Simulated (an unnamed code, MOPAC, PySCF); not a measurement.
Two conformers of C4H6S (SMILES C=CSC=C), B3LYP-D3(BJ)/def2-TZVP minima.
Conformer 1 (charge 0, multiplicity 1, Z-matrix in Å and degrees):
```
C
C 1 1.3283
H 2 1.0822 1 120.54
H 2 1.0824 3 117.45 1 179.08
H 1 1.0846 2 121.65 3 -1.85
S 1 1.7550 5 115.00 2 -175.22
C 6 1.7535 1 102.66 5 -40.70
C 7 1.3299 6 128.36 1 -14.71
H 8 1.0812 7 122.70 6 -1.91
H 8 1.0816 9 117.25 7 179.48
H 7 1.0842 8 120.77 9 178.22
```
Conformer 2 (charge 0, multiplicity 1):
```xyz
11

C     -1.60922     0.54310     0.32959
C     -1.39643    -0.19797    -0.75329
S     -0.06356    -1.25548    -1.18198
C      1.34528    -0.81230    -0.23464
C      1.65274     0.31642     0.39666
H     -2.53479     1.09560     0.42194
H     -0.90892     0.61046     1.14746
H     -2.14962    -0.24542    -1.53281
H      2.05446    -1.63325    -0.25116
H      0.99925     1.17428     0.42710
H      2.61080     0.40456     0.89146
```

No zero-point or thermal terms.

Rows in 6-311+G** carry no dispersion term and start afresh at each structure. The state that PM3 reach isn't checked.

Run with the unnamed code (Gaussian basis) for Hartree–Fock, density functionals and correlated methods; MOPAC for PM3 (differences of heats of formation); PySCF for 6-311+G** rows, the dispersion terms. Each number belongs to the level named beside it.

Task: One of these levels gives 109.8 meV for the electronic energy of conformer 2 less that of conformer 1. Which?
(A) B3LYP/6-311+G**
(B) PM3
(C) PBE-D4/def2-TZVPP

Result: C, PBE-D4/def2-TZVPP. The others give -25.2 (PM3), 132.9 (B3LYP/6-311+G**)

The unnamed code is a quantum-chemistry and plane-wave program.
